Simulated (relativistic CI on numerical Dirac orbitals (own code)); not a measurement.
What each ingredient does to the levels of Ds LXVII

Base calculation: Dirac-Coulomb-Breit CI, separate exchange-only KLI orbitals for each configuration, model QED (radiative potential, 1s self-energy scaled to tabulated hydrogen-like ionisation energies), unscaled Slater integrals.

Configurations in the expansion (outside the closed core [Ar] 3d10): 4s2 4p6 4d8, 4s2 4p6 4d7 4f, 4s2 4p5 4d9, 4s2 4p5 4d8 4f, 4s 4p6 4d9, 4s 4p6 4d8 4f, 4s2 4p6 4d7 5s, 4s2 4p6 4d6 4f 5s, 4s2 4p6 4d7 5p, 4s2 4p5 4d8 5s, 4s2 4p6 4d7 5f, 4s2 4p6 4d6 5s 5p, 4p6 4d9 4f, 4s2 4p6 4d7 6p, 4s 4p6 4d8 5p, 4p6 4d9 5p, 4p6 4d10, 4p5 4d10 4f, 4p6 4d9 5s, 4p5 4d10 5s, 4p5 4d9 4f 5s. Double excitations out of closed p, d and f shells are left out; levels of such configurations are missing from the list, as are those of other unlisted configurations, and high levels can miss mixing partners.

The lowest level and the first level of each name with at least 55 % of one term (blank where a level has no safe partner in the second run):

```
               Level  Base (eV)  Shift (eV)
    4s2 4p6 4d8 3F_4      0.000       0.000
    4s2 4p6 4d8 1S_0     22.456      -0.003
    4s2 4p6 4d8 3F_3    137.395      -0.002
    4s2 4p6 4d8 1G_4    147.621      -0.002
    4s2 4p6 4d8 3P_1    147.622      -0.002
    4s2 4p6 4d8 3F_2    280.219      -0.004
    4s2 4p6 4d8 3P_0    297.960      -0.005
4s2 4p6 4d7 4f 3D°_1    374.496      +2.495
4s2 4p6 4d7 4f 3P°_0    382.441      +2.504
   4s2 4p5 4d9 3F°_4    470.331      +0.646
4s2 4p6 4d7 4f 5D°_0    506.080      +2.494
```

At this charge energies of transitions that change n are usually good to better than 1 %, and those within a shell (Δn = 0) to a few per cent.

Q: One thing was changed in a second run, which moved the levels as shown. Which?
A. QED terms removed
B. configuration mixing switched off
C. Breit term removed
D. P86 correlation estimate

A: D. P86 correlation estimate. A correlation estimate moves all levels of a configuration together before mixing; mixed levels move by a weighted share.

LS names give the leading component of a level, which can be under half, so a name can repeat, a term be missing and a line seem to break the LS rules.

Time and hardware: two timed runs behind this needed 2.6 s of wall time each, on one thread of Arm Neoverse V2. The hosts were shared with other jobs, which can slow a run.
